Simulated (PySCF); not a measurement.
# Two-component Hartree-Fock for Bh⁶¹⁺ (bohrium, charge +61)

Start: [Kr] 4d10. Calculated with PySCF 2.14 in an uncontracted even-tempered set (16 s from 11 bohr⁻², ratio 2.8; 14 p from 14 bohr⁻², ratio 2.8; 9 d from 14 bohr⁻², ratio 2.8; 3 f from 61 bohr⁻², ratio 3): generalised Hartree-Fock with the X2C-1e Hamiltonian and a Gaussian nucleus; one run each with spin-orbit coupling (SO) switched off, then screened by Boettger's factors.

| spinor shell | electrons | ε, spin-free (eV) | ε, screened SO (eV) | weight of nominal j (screened SO) | rms radius, screened SO (bohr) |
| --- | --- | --- | --- | --- | --- |
| 1s1/2 | 2 | -173511.8 | -173292.6 | 1.000 | 0.0118 |
| 2s1/2 | 2 | -37446.6 | -37377.0 | 1.000 | 0.0484 |
| 2p1/2 | 2 | -29935.2 | -36338.2 | 1.000 | 0.0398 |
| 2p3/2 | 4 | -29935.2 | -27974.6 | 1.000 | 0.0515 |
| 3s1/2 | 2 | -12437.1 | -12414.8 | 1.000 | 0.124 |
| 3p1/2 | 2 | -10380.9 | -11940.2 | 1.000 | 0.116 |
| 3p3/2 | 4 | -10380.9 | -9880.2 | 1.000 | 0.139 |
| 3d3/2 | 4 | -8966.8 | -9186.3 | 1.000 | 0.119 |
| 4s1/2 | 2 | -5559.9 | -5552.4 | 1.000 | 0.256 |
| 4p1/2 | 2 | -4821.2 | -5337.4 | 1.000 | 0.252 |
| 4p3/2 | 4 | -4821.2 | -4652.4 | 1.000 | 0.293 |
| 4d3/2 | 4 | -4268.1 | -4341.0 | 1.000 | 0.274 |
| 4d5/2 | 6 | -4268.1 | -4215.9 | 1.000 | 0.284 |

**Question.** Where does 3d5/2 lie, and what is the 3d spin-orbit splitting (screened SO)?

**Answer.** At -8810.3 eV, 376.00 eV above 3d3/2.

| quantity | spin-free | screened SO |
| --- | --- | --- |
| E (hartree) | -38580.36602 | -38837.09899 |
| M_J | 0 | 0 |
| ⟨J²⟩ | 0.000 | 0.000 |
| ⟨L²⟩ | 0.000 | 0.503 |
| ⟨S²⟩ | 0.000 | 0.503 |

Breit and QED terms are absent; they matter most for the inner s and p1/2 levels.

Densities and radii are taken from the X2C orbitals without a picture-change correction, which distorts them close to the nucleus.

Without spin-orbit coupling the j labels of p, d and f shells carry no meaning; the spin-free column gives the mean over the occupied spinors of each nl shell.
